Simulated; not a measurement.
The numbers below are computed, except where a source is named.
The protactinium ion Pa68+, configuration [Ar] 3d5 (the NIST ground configuration). Code: a radial shooting solver on a logarithmic mesh with Libxc functionals. Model: non-relativistic Kohn-Sham, TPSS, spin-polarised, spherical densities, point nucleus; open shells are filled with parallel spins first (spin-orbit coupling, left out, can overturn this in heavy ions); meta-GGA in the generalised Kohn-Sham scheme; relativity is left out, which matters for an element this heavy.

Normalised radial functions P(r) = r R(r), r in bohr:

r          2p up  2p down   3d up
0.001637  0.0367   0.0368  0.0002
0.002031  0.0556   0.0557  0.0004
0.002541  0.0850   0.0851  0.0007
0.003154  0.1274   0.1276  0.0013
0.003914  0.1895   0.1898  0.0025
0.004858  0.2798   0.2802  0.0046
0.006078  0.4144   0.4151  0.0087
0.007543  0.5976   0.5985  0.0159
0.009362  0.8482   0.8494  0.0289
0.01162   1.1806   1.1824  0.0516
0.01454   1.6219   1.6243  0.0928
0.01804   2.1370   2.1401  0.1601
0.02239   2.7140   2.7178  0.2696
0.02779   3.2943   3.2986  0.4411
0.03477   3.7965   3.8009  0.7075
0.04315   4.0575   4.0612  1.0668
0.05355   3.9825   3.9842  1.5240
0.06646   3.5207   3.5200  2.0390
0.08249   2.7375   2.7341  2.5190
0.1032    1.7844   1.7797  2.8292
0.1281    0.9685   0.9647  2.8006
0.159     0.4134   0.4116  2.3918
0.1973    0.1312   0.1308  1.7055
0.2468    0.0270   0.0270  0.9479
0.3063    0.0037   0.0037  0.4055
0.3802    0.0003   0.0003  0.1228
0.4718    0.0000   0.0000  0.0242

2p up: eigenvalue -21318 eV, 0 radial nodes, <r> = 0.0583 bohr, 90 % of the charge inside 0.0939 bohr. 2p down: eigenvalue -21293 eV, 0 radial nodes, <r> = 0.0583 bohr, 90 % of the charge inside 0.0938 bohr. 3d up: eigenvalue -7992.8 eV, 0 radial nodes, <r> = 0.134 bohr, 90 % of the charge inside 0.204 bohr.

The run behind this needed 0.13 s of wall time on one thread (processor not recorded).
